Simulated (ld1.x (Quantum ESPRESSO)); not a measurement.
Plane-wave convergence, PAW potential for neptunium

- Element: Np (Z = 93)
- Generator: ld1.x (Quantum ESPRESSO) 7.5
- Type: PAW
- Functional: LDA (PZ)
- Relativity: scalar-relativistic
- Frozen core: [Xe] 4f14 5d10
- Valence charge: 15
- Reference configuration: 5f4 6s2 6p6 6d1 7s0 7p0 (charge +2)
- Partial waves: 6s (bound): rcut 1.85, rcutus 2.10 bohr; 7s (bound, empty): rcut 1.85, rcutus 2.10 bohr; 6p (bound): rcut 2.45, rcutus 3.00 bohr; 7p (bound, empty): rcut 2.45, rcutus 3.00 bohr; 6d (bound): rcut 2.25, rcutus 3.05 bohr; 6d channel at 1.15 Ry: rcut 2.25, rcutus 3.05 bohr; 5f (bound): rcut 1.05, rcutus 1.15 bohr; 5f channel at 1.3 Ry: rcut 1.05, rcutus 1.15 bohr
- Local potential: all-electron potential smoothed inside 2.15 bohr (lloc = -2)
- Core correction: Bessel-smoothed model core inside 0.95 bohr
- Augmentation charge: PSQ, inside the norm-conserving radii

The pseudo-atom Hamiltonian at the reference potential is diagonalised in spherical Bessel functions j_l(qr) that vanish at 20 bohr, with q² up to the cutoff. All-electron valence levels (Ry): 6s -4.6748, 7s -1.1339, 6p -2.7541, 7p -0.7552, 6d -1.0697, 5f -1.3043.

**Question.** How do the lowest levels (Ry) of each channel move with the cutoff, and are there ghosts?

**Answer.**

```tsv
cutoff (Ry)	s #1	s #2	s #3	p #1	p #2	d #1	f #1	Σ f·Δε (mRy)
8	-4.6479	-1.1227	-0.4556	-2.7519	-0.7086	-1.0662	-0.3713	3803.4
15	-4.6745	-1.1329	-0.4589	-2.7541	-0.7544	-1.0696	-0.4127	3568.4
30	-4.6748	-1.1339	-0.4594	-2.7541	-0.7551	-1.0697	-0.5580	2985.7
45	-4.6748	-1.1339	-0.4594	-2.7541	-0.7552	-1.0697	-0.8573	1788.5
60	-4.6748	-1.1339	-0.4594	-2.7541	-0.7552	-1.0697	-1.1204	735.9
90	-4.6748	-1.1339	-0.4594	-2.7541	-0.7552	-1.0697	-1.2967	30.8
140	-4.6748	-1.1339	-0.4594	-2.7541	-0.7552	-1.0697	-1.3036	3.2
200	-4.6748	-1.1339	-0.4594	-2.7541	-0.7552	-1.0697	-1.3043	0.6
400	-4.6748	-1.1339	-0.4594	-2.7541	-0.7552	-1.0697	-1.3044	0.0
```

Result: no extra level below or beside the all-electron valence levels (s, p, d, f tested); 10 mRy is reached at 100 Ry and 1 mRy at 160 Ry.

Test run stopped at test 8 of 9 (negative rho).

Timing: the calculation behind this needed 3.6 s (wall time) on one thread (processor not recorded).
